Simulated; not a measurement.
The numbers below are computed, except where a source is named.
The hassium ion Hs2+, configuration [Rn] 5f14 6d5 7s1 (the NIST ground configuration).

Code: a radial shooting solver on a logarithmic mesh with Libxc functionals. Model: Dirac Kohn-Sham, PBE, spin-unpolarised, spherical densities, finite nucleus; open shells fill j = l - 1/2 first; Fermi nuclear charge, rms radius 5.97 fm (estimated from 0.836 A^(1/3) + 0.57 fm).

Energy parts (Ry):
total: -85720.6467
kinetic: 117687.7894
electron-nucleus: -232930.7202
Hartree: 30826.6931
exchange-correlation: -1304.4091

Orbitals (lengths in bohr, moments of r in powers of bohr; <r^-3> diverges for s and p1/2; r(90%) holds 90 % of the orbital's charge):
\begin{tabular}{lrrrrr}
orbital & occ. & eigenvalue (Ry) & <r> & r(90%) & <r^-3> \\ \hline
1s1/2 & 2 & -12751.38 & 0.01052 & 0.0199 & - \\
2s1/2 & 2 & -2546.028 & 0.04319 & 0.0695 & - \\
2p1/2 & 2 & -2476.293 & 0.03386 & 0.0589 & - \\
2p3/2 & 4 & -1827.158 & 0.04655 & 0.0759 & 64350 \\
3s1/2 & 2 & -675.5614 & 0.1139 & 0.169 & - \\
3p1/2 & 2 & -641.8453 & 0.1056 & 0.161 & - \\
3p3/2 & 4 & -486.2349 & 0.1282 & 0.193 & 17180 \\
3d3/2 & 4 & -433.3277 & 0.1095 & 0.171 & 3105 \\
3d5/2 & 6 & -405.5250 & 0.1158 & 0.179 & 2133 \\
4s1/2 & 2 & -189.4044 & 0.2447 & 0.351 & - \\
4p1/2 & 2 & -173.1278 & 0.2404 & 0.349 & - \\
4p3/2 & 4 & -129.4651 & 0.2822 & 0.407 & 4945 \\
4d3/2 & 4 & -104.0295 & 0.2741 & 0.405 & 867.7 \\
4d5/2 & 6 & -96.70795 & 0.2855 & 0.420 & 575.7 \\
4f5/2 & 6 & -63.25092 & 0.2655 & 0.405 & 154.5 \\
4f7/2 & 8 & -61.13134 & 0.2708 & 0.412 & 140.9 \\
5s1/2 & 2 & -47.89920 & 0.4883 & 0.688 & - \\
5p1/2 & 2 & -40.79724 & 0.4981 & 0.707 & - \\
5p3/2 & 4 & -28.70251 & 0.5824 & 0.826 & 1361 \\
5d3/2 & 4 & -18.34008 & 0.6225 & 0.899 & 212.0 \\
5d5/2 & 6 & -16.59423 & 0.6490 & 0.938 & 137.5 \\
6s1/2 & 2 & -8.98291 & 1.029 & 1.45 & - \\
6p1/2 & 2 & -6.59541 & 1.112 & 1.59 & - \\
5f5/2 & 6 & -4.65143 & 0.7932 & 1.21 & 25.05 \\
6p3/2 & 4 & -4.35200 & 1.358 & 1.95 & 233.7 \\
5f7/2 & 8 & -4.32148 & 0.8138 & 1.25 & 22.31 \\
6d3/2 & 4 & -1.75664 & 1.839 & 2.76 & 20.73 \\
7s1/2 & 1 & -1.72716 & 2.514 & 3.60 & - \\
6d5/2 & 1 & -1.59292 & 1.958 & 2.94 & 12.57 \\
7p1/2 & 0 & -1.22496 & 2.960 & 4.27 & - \\
7p3/2 & 0 & -0.96364 & 3.570 & 5.11 & 28.34 \\
\end{tabular}

The highest occupied level is 6d5/2 at -21.673 eV. For comparison, the ionisation energy in NIST's Atomic Spectra Database is 29.3 eV (semi-empirical). In exact Kohn-Sham theory the highest level is minus the ionisation energy, but local and semilocal functionals leave it too shallow, through self-interaction and a potential that decays too fast; potentials with the right tail come closer. Summed over all electrons, <r^2> = 61.32 bohr^2, which gives a Langevin (diamagnetic) susceptibility term of -48.6 x 10^-6 cm^3/mol. The electron density at the nucleus is 2.46e+07 e/bohr^3. The density falls to 0.001 e/bohr^3 at r = 3.98 bohr.

Beside tabulated values, note that spin-unpolarised runs miss the spin-polarisation part of the exchange energy of open shells.

Run time: the run behind this took 0.37 s of wall time on one thread (processor not recorded).
